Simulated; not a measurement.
Q: Valence configurations of Cn I (all share [Rn]). All-electron calculation, scalar-relativistic Kohn-Sham, SCAN, spin-polarised, spherical densities, finite nucleus; open shells are filled with parallel spins first (spin-orbit coupling, left out, can overturn this in heavy ions); meta-GGA in the generalised Kohn-Sham scheme; Fermi nuclear charge, rms radius 6.07 fm (estimated from 0.836 A^(1/3) + 0.57 fm). Program: a radial shooting solver on a logarithmic mesh with Libxc functionals. Order these by energy: 5f13 6d10 7s2 7p1; 5f14 6d8.5 7s2 7p1.5; 5f12 6d10 7s2 7p2; 5f14 6d10 7s1 7p1; 5f13 6d9.5 7s2 7p1.5; 5f14 6d8 7s2 7p2; 5f14 6d9 7s2 7p1; 5f13 6d10 7s1 7p2; 5f14 6d9.5 7s2 7p0.5; 5f14 6d10 7s2.

A: From the lowest, in eV above it: 5f14 6d10 7s2 0.000; 5f14 6d9.5 7s2 7p0.5 3.962; 5f14 6d9 7s2 7p1 8.230; 5f14 6d10 7s1 7p1 8.571; 5f14 6d8.5 7s2 7p1.5 12.841; 5f14 6d8 7s2 7p2 17.911; 5f13 6d10 7s2 7p1 76.750; 5f13 6d9.5 7s2 7p1.5 82.042; 5f13 6d10 7s1 7p2 86.042; 5f12 6d10 7s2 7p2 162.52. A standard periodic table (an extrapolation for this element) lists [Rn] 5f14 6d10 7s2 as the ground configuration; this level of theory agrees among the configurations tried. The energies are those of spherical high-spin densities, not of single terms.

Timing: 10 timed runs behind this took 0.3 to 0.31 s of wall time each (median 0.31 s), on one thread (processor not recorded).
